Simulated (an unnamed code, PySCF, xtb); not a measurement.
Energy difference R1 → P1, each structure at its B3LYP-D3(BJ)/def2-TZVP stationary point, reached from a drawn start; harmonic modes at that level show minima.
R1, BFH6OSi (SMILES BO[SiH3].F) (charge 0, multiplicity 1):
```xyz
10

Si    -1.3635     0.1835     0.1390
O      0.3015    -0.0208    -0.0206
B      1.3368     0.7683     0.3711
H     -1.8686    -0.9587     0.9214
H     -1.9331     0.1877    -1.2201
H     -1.6152     1.4634     0.8315
H      1.1093     1.7992     0.9307
H      2.4405     0.3898     0.1347
F      0.8526    -2.3171    -1.2651
H      0.7396    -1.4952    -0.8225
```
P1, BFH6OSi (SMILES BO.F[SiH3]) (charge 0, multiplicity 1):
```json
[
 {"atom": "Si", "x (Å)": "-1.4899", "y (Å)": "0.8953", "z (Å)": "0.8029"},
 {"atom": "F", "x (Å)": "-0.0706", "y (Å)": "0.4487", "z (Å)": "1.4461"},
 {"atom": "H", "x (Å)": "-1.2084", "y (Å)": "1.8327", "z (Å)": "-0.2991"},
 {"atom": "H", "x (Å)": "-2.1672", "y (Å)": "-0.3218", "z (Å)": "0.3209"},
 {"atom": "H", "x (Å)": "-2.2623", "y (Å)": "1.5482", "z (Å)": "1.8775"},
 {"atom": "O", "x (Å)": "1.9970", "y (Å)": "-0.8977", "z (Å)": "-0.0258"},
 {"atom": "B", "x (Å)": "1.4142", "y (Å)": "-0.9861", "z (Å)": "-1.2347"},
 {"atom": "H", "x (Å)": "1.4460", "y (Å)": "-0.4603", "z (Å)": "0.6380"},
 {"atom": "H", "x (Å)": "0.3114", "y (Å)": "-0.5459", "z (Å)": "-1.4159"},
 {"atom": "H", "x (Å)": "2.0298", "y (Å)": "-1.5133", "z (Å)": "-2.1098"}
]
```

P less R. No zero-point or thermal terms. One arrangement of each flexible species, with no search for the lowest. No counterpoise correction.

Codes used: unnamed code (Gaussian basis) for Hartree–Fock, density functionals and correlated methods; PySCF for the D3/D4 terms; xtb for the GFN methods. All values are computed, each at the level named.

One of these levels gives -9.04 kcal/mol for the reaction energy. Which one is it?
A. r2SCAN-D3(BJ)/def2-TZVPPD
B. GFN2-xTB
C. BLYP-D4/def2-TZVPPD
D. SVWN5/def2-TZVPPD

A, r2SCAN-D3(BJ)/def2-TZVPPD. The others give -10.77 (GFN2-xTB), -6.97 (SVWN5/def2-TZVPPD), -8.30 (BLYP-D4/def2-TZVPPD)

The unnamed code is a first-principles code.
